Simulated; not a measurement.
Polarisability of the francium ion Fr3+, [Hg] 6p4, at imaginary frequency. All-electron calculation, scalar-relativistic Kohn-Sham, exchange-only LDA, spin-unpolarised, spherical densities, finite nucleus; Fermi nuclear charge, rms radius 5.6951 fm. Program: a radial shooting solver on a logarithmic mesh with Libxc functionals. Response by self-consistent Sternheimer equations with the Hartree and adiabatic exchange-only LDA kernel, the relativistic mass of each level held fixed and spin-orbit coupling left out.

w (hartree),alpha1(iw) (bohr^3)
0.00266,11.12
0.0143,11.11
0.0360,11.09
0.0697,11.03
0.118,10.88
0.186,10.55
0.280,9.919
0.413,8.848
0.605,7.284
0.892,5.407
1.35,3.594
2.12,2.143
3.59,1.100
6.94,0.4252
17.5,0.1013

Static values: alpha1 = 11.12 bohr^3 (1.647 angstrom^3; uncoupled 18.57). C6 = 84.57, triple-dipole C9 = 662.7 atomic units. One-pole (London) frequency 4 C6 / (3 alpha1^2) = 0.912 hartree, against 1.311 for minus the highest occupied eigenvalue.

Run time: the calculation behind this needed 1.8 s on one thread (processor not recorded).
